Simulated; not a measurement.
Reactions of CH9BSi3 (`[SiH3]B1C[SiH]1[SiH3]`).

Program: an electronic-structure code. Geometries: PBE0-D4/def2-TZVP. ΔE: electronic, gas phase. CCSD(T)/CBS adds triple-zeta CCSD(T) − MP2 to the extrapolated MP2 energy (def2 sets, frozen cores). This one scheme is used for every species, atoms too. Open shells (•) are unrestricted, without spin–orbit coupling. Spin–orbit coupling would lower the free atoms: a little for B, C, Si. Elements past krypton have def2 core potentials. For Ge, Mg, Sb, Se outer-core shells are correlated without core-valence functions, so the limit isn't a true one: a few kJ/mol of doubt a bond, and 10 to 20 or more in all where bonds break to atoms. Scalar relativity is left out up to krypton. Each species was taken in one conformer, which may not be the lowest.

```tsv
reaction	MP2/CBS(def2) (eV)	CCSD(T)/CBS(def2) (eV)
`[SiH3]B1C[SiH]1[SiH3]` → `[SiH3][SiH]1BC1` + `[SiH2]`	2.67	2.49
`[SiH3]B1C[SiH]1[SiH3]` + `[OH][Mg][F]` → `[F][Mg][O][SiH3]` + `[SiH3][SiH]1BC1`	-1.24	-1.21
`[SiH3]B1C[SiH]1[SiH3]` + `[NH2][Ge][OH]` → `[NH2][Ge][O][SiH3]` + `[SiH3]B1C[SiH2]1`	-1.03	-0.96
`[SiH3]B1C[SiH]1[SiH3]` → `B[SiH]1C[SiH2][SiH2]1`	-1.30	-1.19
`[SiH3]B1C[SiH]1[SiH3]` + `FCN[SiH2]F` → `F[SiH]1CB1[SiH3]` + `F[SiH2]NC[SiH3]`	-1.74	-1.60
`[SiH3]B1C[SiH]1[SiH3]` → B• + C• + 9 H• + 3 Si•	46.05	46.07
`[SiH3]B1C[SiH]1[SiH3]` + H₂ → `[SiH3][SiH]1BC1` + SiH₄	-0.13	-0.16
`[SiH3]B1C[SiH]1[SiH3]` + `C[O][SbH][F]` → `C[O][SbH][SiH3]` + `F[SiH]1CB1[SiH3]`	-0.89	-0.81
`[SiH3]B1C[SiH]1[SiH3]` + `NB[SeH]` → `NB[Se][SiH3]` + `[SiH3][SiH]1BC1`	-0.65	-0.58
`[SiH3]B1C[SiH]1[SiH3]` + H–F → `F[SiH]1CB1[SiH3]` + SiH₄	-1.27	-1.23
```

Largest T1 diagnostic: 0.015, for `[SiH3]B1C[SiH]1[SiH3]`.

Wall-clock times of runs on species here (2 to 14 atoms): PBE0-D4/def2-TZVP relaxation (19 runs), 0.15 to 68 s each; PBE0-D4/def2-TZVP vibrational analysis (13 runs), 0.15 s to 2.8 min each. They ran on 2 to 4 threads of various AMD EPYC, Arm Neoverse and Intel Xeon processors (where recorded). Some hosts were shared with other jobs. The program was a development build.
